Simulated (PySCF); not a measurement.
Gas-phase XPS of ZnBr2(SMe2)2, computed

ZnBr2(SMe2)2, C4H12Br2S2Zn (singlet state).
Structure used (PBE0-D3(BJ)/def2-SVP), in Å, numbered top down from 1:
```xyz
21
C4H12Br2S2Zn angstrom
Zn     0.6802   -0.0907    0.5874
Br     0.3680    0.1212    2.8910
Br     2.6404   -0.4789   -0.6347
S     -0.1670    1.9973   -0.4050
C      1.2505    2.9590    0.1726
C     -1.4369    2.5014    0.7729
H      1.3984    2.7961    1.2502
H      1.0986    4.0242   -0.0487
H      2.1238    2.5771   -0.3743
H     -1.1192    2.2511    1.7961
H     -1.6423    3.5750    0.6621
H     -2.3431    1.9313    0.5271
S     -0.8621   -1.8470   -0.1761
C      0.1130   -3.1823    0.5549
C     -0.4160   -2.0078   -1.9180
H      1.1642   -3.0886    0.2444
H     -0.3017   -4.1559    0.2599
H      0.0419   -3.0586    1.6444
H      0.6716   -1.8902   -2.0375
H     -0.7622   -2.9775   -2.3014
H     -0.9311   -1.2000   -2.4553
```

Computed, not measured: delta-SCF UKS SCAN, pcX-2 on the ionised atom (unc-x2c-TZVPall on a metal), pcseg-1 elsewhere, spin-free X2C (PySCF 2.14.0). Each binding energy is the total energy of the core-ionised species, with the hole localised on one atom, minus that of the ground state; both are solved self-consistently, so orbital relaxation is included.

Question: Give the core binding energies atom by atom.

Answer: 
| atom(s) | bonded to | level | binding energy (eV) | 2p1/2 (eV) | count |
| --- | --- | --- | --- | --- | --- |
| S4/S13 | 2 C and Zn | S 1s | 2477.93 | – | 2 |
| Zn1 | 2 Br and 2 S | Zn 2p3/2 | 1025.77 | 1049.92 | 1 |
| C5/C6/C14/C15 | S and 3 H | C 1s | 291.54 | – | 4 |

Question: Which photon energy gives electrons from Zn 2p3/2 of Zn1 a kinetic energy of 50 eV, and what is their de Broglie wavelength?

Answer: hν = 1025.77 + 50 = 1075.77 eV, recoil neglected; λ = 12.264 Å/√(E/eV) = 1.73 Å.

Question: Give the binding energy of Zn 2p3/2 of Zn1 in hartree and in kJ/mol.

Answer: 1025.77 eV = 37.6964 Eh = 98972 kJ/mol.

One atom of each set of topologically equivalent atoms was ionised and stands for the set; in this conformer not all members are related by symmetry, and their own values weren't computed. Not every level is listed. Spin–orbit coupling isn't in the SCF: each 2p doublet comes from a relaxed spin-free hole plus a matrix of the shell (mean-field spin–orbit coupling and the ground-state 2p splitting), with 2p3/2 averaged over its two sublevels. 2p1/2 minus 2p3/2 (ligand field included): Zn 24.15 eV. Satellites of the metal's 2p lines aren't described. No level of bromine is listed. Isolated species at its PBE0-D3(BJ)/def2-SVP geometry, gas phase. Metal 2p energies of this one-determinant scheme are less reliable than its 1s energies.

The PySCF run behind this (21 atoms in its input) took 67 s of wall time on 2 threads of Intel Xeon Platinum 8488C, with a peak memory of 1.5 GiB. The host was shared, so the time is rough.
